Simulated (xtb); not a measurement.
xtb input (GFN1-xTB):

```bash
xtb mol.xyz --gfn 1 --sp --chrg -1 --uhf 0
```
mol.xyz:
```
6

N      1.07238702    -0.44618538    -0.28071827
Si    -0.43296683     0.14426791     0.08398509
H      1.84356810     0.03667354     0.17499523
H     -0.96645901     0.12121007     1.52536090
H     -1.49683899    -0.64256067    -0.64344776
H     -0.82544356     1.58822401    -0.26767180
```

End of the output:

```
         :::::::::::::::::::::::::::::::::::::::::::::::::::::
         ::                     SUMMARY                     ::
         :::::::::::::::::::::::::::::::::::::::::::::::::::::
         :: total energy              -7.446387316794 Eh    ::
         :: gradient norm              0.045461450378 Eh/a0 ::
         :: HOMO-LUMO gap              5.904284663990 eV    ::
         ::.................................................::
         :: SCC energy                -7.503449354154 Eh    ::
         :: -> electrostatic           0.148553296693 Eh    ::
         :: repulsion energy           0.058208446627 Eh    ::
         :: dispersion energy         -0.001146409268 Eh    ::
         :: halogen bond corr.         0.000000000000 Eh    ::
         :: add. restraining           0.000000000000 Eh    ::
         :: total charge              -1.000000000000 e     ::
         :::::::::::::::::::::::::::::::::::::::::::::::::::::

           -------------------------------------------------
          |                Property Printout                |
           -------------------------------------------------

    * Orbital Energies and Occupations

         #    Occupation            Energy/Eh            Energy/eV
      -------------------------------------------------------------
         1        2.0000           -0.4652599             -12.6604
         2        2.0000           -0.3543655              -9.6428
         3        2.0000           -0.2690633              -7.3216
         4        2.0000           -0.2454930              -6.6802
         5        2.0000           -0.2357695              -6.4156
         6        2.0000           -0.1717661              -4.6740
         7        2.0000           -0.1562753              -4.2525 (HOMO)
         8                          0.0607032               1.6518 (LUMO)
         9                          0.0933653               2.5406
        10                          0.0952415               2.5917
        11                          0.1481054               4.0302
        12                          0.1593625               4.3365
        13                          0.1609184               4.3788
        14                          0.1793684               4.8809
        15                          0.2410714               6.5599
        16                          0.2589087               7.0453
        17                          0.5664105              15.4128
        18                          0.6047966              16.4574
       ...                                ...                  ...
Note: The following floating-point exceptions are signalling: IEEE_DENORMAL
normal termination of xtb
        21                          1.5667338              42.6330
      -------------------------------------------------------------
                  HL-Gap            0.2169785 Eh            5.9043 eV
             Fermi-level           -0.0477860 Eh           -1.3003 eV

  Mulliken/CM5 charges         n(s)   n(p)   n(d)
     1N    -0.62981 -0.86348   1.495  4.135  0.000
     2Si   -0.10528 -0.28557   1.117  2.201  0.787
     3H     0.14819  0.33942   0.852  0.000  0.000
     4H    -0.14403 -0.07184   1.144  0.000  0.000
     5H    -0.12503 -0.04670   1.125  0.000  0.000
     6H    -0.14403 -0.07184   1.144  0.000  0.000

Wiberg/Mayer (AO) data.
largest (>0.10) Wiberg bond orders for each atom

 ---------------------------------------------------------------------------
     #   Z sym  total        # sym  WBO       # sym  WBO       # sym  WBO
 ---------------------------------------------------------------------------
     1   7 N    3.037 --     2 Si   2.063     3 H    0.920
     2  14 Si   4.956 --     1 N    2.063     5 H    0.955     6 H    0.939
                             4 H    0.939
     3   1 H    0.985 --     1 N    0.920
     4   1 H    0.981 --     2 Si   0.939
     5   1 H    0.985 --     2 Si   0.955
     6   1 H    0.981 --     2 Si   0.939
 ---------------------------------------------------------------------------

Topologies differ in total number of bonds
Writing topology from bond orders to xtbtopo.mol

 dipole moment from electron density (au)
     X       Y       Z
   0.0199   0.5588   0.4587  total (Debye):    1.838

           -------------------------------------------------
          | TOTAL ENERGY               -7.446387316794 Eh   |
          | GRADIENT NORM               0.045461450378 Eh/α |
          | HOMO-LUMO GAP               5.904284663990 eV   |
           -------------------------------------------------

------------------------------------------------------------------------
------------------------------------------------------------------------
 total:
 SCF:
```
